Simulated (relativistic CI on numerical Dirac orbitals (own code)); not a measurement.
**Electric-dipole lines of Lv⁵⁴⁺**

Method of calculation: Dirac-Coulomb-Breit CI, separate exchange-only KLI orbitals for each configuration, QED by a radiative potential, unscaled Slater integrals (own radial code, finite nucleus).

Configurations in the expansion (outside the closed core [Kr]): 4d¹⁰4f¹⁴5s², 4d¹⁰4f¹⁴5s5p, 4d¹⁰4f¹⁴5s5d, 4d¹⁰4f¹⁴5s5f, 4d¹⁰4f¹⁴5s5g, 4d¹⁰4f¹³5s²5p, 4d¹⁰4f¹⁴5p5d, 4d¹⁰4f¹⁴5s6s, 4d¹⁰4f¹³5s²5d, 4d¹⁰4f¹⁴5p5g, 4d¹⁰4f¹⁴5d5f, 4d¹⁰4f¹⁴5s6p, 4d⁹4f¹⁴5s²5p, 4d¹⁰4f¹³5s²5f, 4d¹⁰4f¹⁴5s6d, 4d¹⁰4f¹³5s²6s, 4d¹⁰4f¹⁴5p², 4d¹⁰4f¹³5p³, 4d¹⁰4f¹⁴5d², 4d¹⁰4f¹³5p5d², 4d¹⁰4f¹⁴5f², 4d¹⁰4f¹³5p5f², 4d¹⁰4f¹⁴5p5f, 4d¹⁰4f¹³5p²5f, 4d¹⁰4f¹⁴5g², 4d¹⁰4f¹³5p5g², 4d¹⁰4f¹⁴5d5g, 4d¹⁰4f¹³5p5d5g. Double excitations out of closed p, d and f shells are left out; levels of such configurations are missing from the list, as are those of other unlisted configurations, and high levels can miss mixing partners. These lack a partner that the ground configuration has and come out too high: 4d¹⁰4f¹³5s²5d, 4d⁹4f¹⁴5s²5p, 4d¹⁰4f¹³5s²6s, 4d¹⁰4f¹³5s²5f.

| λ vac (Å) | Lower | Upper | A (s⁻¹) | E lower (10³ cm⁻¹) | E upper (10³ cm⁻¹) |
| --- | --- | --- | --- | --- | --- |
| 19.505 | 4d¹⁰4f¹⁴5s5p ³P°2 [5] | 4d¹⁰4f¹⁴5s6s ³S1 [43] | 1.08e+13 | 3753.8 | 8880.8 |
| 21.611 | 4d¹⁰4f¹³5s²5p ³D3 [7] | 4d⁹4f¹⁴5s²5p ³P°2 [45] | 1.21e+13 | 4292.9 | 8920.1 |
| 21.713 | 4d¹⁰4f¹³5s²5p ³G4 [8] | 4d⁹4f¹⁴5s²5p ³F°3 [44] | 7.26e+12 | 4298.6 | 8904.1 |
| 22.471 | 4d¹⁰4f¹³5s²5p ³G3 [9] | 4d¹⁰4f¹³5s²5d ³G°3 [50] | 5.08e+12 | 4660.1 | 9110.2 |
| 22.512 | 4d¹⁰4f¹³5s²5p ³D3 [7] | 4d¹⁰4f¹³5s²5d ³G°4 [42] | 3.74e+12 | 4292.9 | 8734.9 |
| 22.541 | 4d¹⁰4f¹³5s²5p ³G4 [8] | 4d¹⁰4f¹³5s²5d ³G°4 [42] | 5.18e+12 | 4298.6 | 8734.9 |
| 22.671 | 4d¹⁰4f¹³5s²5p ³G3 [9] | 4d¹⁰4f¹³5s²5d ³H°4 [47] | 8.86e+12 | 4660.1 | 9070.9 |
| 22.685 | 4d¹⁰4f¹³5s²5p ³D3 [7] | 4d¹⁰4f¹³5s²5d ³F°3 [40] | 5.13e+12 | 4292.9 | 8701.0 |
| 22.691 | 4d¹⁰4f¹³5s²5p ³G4 [8] | 4d¹⁰4f¹³5s²5d ³H°5 [41] | 8.86e+12 | 4298.6 | 8705.5 |
| 22.708 | 4d¹⁰4f¹³5s²5p ³F2 [10] | 4d¹⁰4f¹³5s²5d ³F°2 [49] | 6.72e+12 | 4678.4 | 9082.2 |
| 22.892 | 4d¹⁰4f¹⁴5p² ¹D2 [12] | 4d¹⁰4f¹⁴5p5d ³F°3 [54] | 6.80e+12 | 4796.9 | 9165.2 |
| 22.924 | 4d¹⁰4f¹⁴5p² ³P0 [4] | 4d¹⁰4f¹⁴5p5d ³D°1 [18] | 1.12e+13 | 1984.0 | 6346.2 |
| 22.958 | 4d¹⁰4f¹⁴5s5p ³P°1 [3] | 4d¹⁰4f¹⁴5s5d ³D2 [14] | 1.01e+13 | 954.6 | 5310.4 |
| 23.114 | 4d¹⁰4f¹⁴5p5d ³F°3 [20] | 4d¹⁰4f¹⁴5d² ¹G4 [103] | 7.41e+12 | 6764.3 | 11090.7 |
| 25.671 | 4d¹⁰4f¹⁴5s5p ³P°2 [5] | 4d¹⁰4f¹⁴5p² ³P2 [31] | 5.74e+12 | 3753.8 | 7649.2 |
| 25.853 | 4d¹⁰4f¹⁴5s² ¹S0 [1] | 4d¹⁰4f¹⁴5s5p ¹P°1 [6] | 8.01e+12 | 0.0 | 3868.0 |
| 25.942 | 4d¹⁰4f¹⁴5s5d ³D2 [14] | 4d¹⁰4f¹⁴5p5d ³F°3 [54] | 7.48e+12 | 5310.4 | 9165.2 |
| 26.026 | 4d¹⁰4f¹⁴5s5p ³P°1 [3] | 4d¹⁰4f¹⁴5p² ¹D2 [12] | 4.13e+12 | 954.6 | 4796.9 |
| 26.189 | 4d¹⁰4f¹⁴5s5f ³F°4 [32] | 4d¹⁰4f¹⁴5p5f ³G5 [129] | 5.57e+12 | 7693.9 | 11512.2 |
| 26.389 | 4d¹⁰4f¹⁴5s5d ³D3 [15] | 4d¹⁰4f¹⁴5p5d ³F°4 [73] | 5.73e+12 | 5745.6 | 9535.0 |
| 26.447 | 4d¹⁰4f¹⁴5s5p ¹P°1 [6] | 4d¹⁰4f¹⁴5p² ³P2 [31] | 5.94e+12 | 3868.0 | 7649.2 |
| 43.679 | 4d¹⁰4f¹⁴5p5d ³F°2 [17] | 4d¹⁰4f¹⁴5p5f ³G3 [35] | 1.80e+12 | 6224.6 | 8514.1 |
| 44.200 | 4d¹⁰4f¹⁴5s5d ³D2 [14] | 4d¹⁰4f¹⁴5s5f ³F°3 [30] | 1.64e+12 | 5310.4 | 7572.9 |
| 49.450 | 4d¹⁰4f¹⁴5p² ³P2 [31] | 4d¹⁰4f¹⁴5p5d ³D°3 [83] | 2.25e+12 | 7649.2 | 9671.5 |
| 49.899 | 4d¹⁰4f¹³5s²5p ³G5 [21] | 4d¹⁰4f¹³5s²5d ³H°6 [55] | 1.34e+12 | 7163.8 | 9167.9 |
| 49.899 | 4d¹⁰4f¹³5s²5p ³G4 [26] | 4d¹⁰4f¹³5s²5d ³H°5 [74] | 1.34e+12 | 7540.9 | 9544.9 |
| 50.206 | 4d¹⁰4f¹⁴5s5p ³P°2 [5] | 4d¹⁰4f¹⁴5s5d ³D3 [15] | 1.30e+12 | 3753.8 | 5745.6 |
| 51.327 | 4d¹⁰4f¹⁴5s5d ³D3 [15] | 4d¹⁰4f¹⁴5s5f ³F°4 [32] | 1.26e+12 | 5745.6 | 7693.9 |
| 51.759 | 4d¹⁰4f¹⁴5s5p ¹P°1 [6] | 4d¹⁰4f¹⁴5s5d ¹D2 [16] | 1.14e+12 | 3868.0 | 5800.0 |
| 51.827 | 4d¹⁰4f¹⁴5s5d ¹D2 [16] | 4d¹⁰4f¹⁴5s5f ¹F°3 [34] | 1.31e+12 | 5800.0 | 7729.5 |

Terms are leading LS components. Brackets give the number of a level in order of energy, since labels repeat. The list gives strong lines, with weight on those to low levels, without lines whose two gauges differ by over a factor of 2.5, among the lowest 400 of 4541 levels, so that lines to higher ones, which can be the strongest, are missing. Levels whose partners in the same complex of configurations lie outside the list can be far off, and so can their lines. Rates are taken at the computed energies, electric ones in the length gauge.

At this charge energies of transitions that change n are usually good to better than 1 %, and those within a shell (Δn = 0) to a few per cent.

LS names give the leading component of a level, which can be under half, so a name can repeat, a term be missing and a line seem to break the LS rules.

Run time: the calculation behind this took 8.7 s of wall time on one thread of Intel Xeon Platinum 8375C (Ice Lake). The host was shared, so the time is rough.
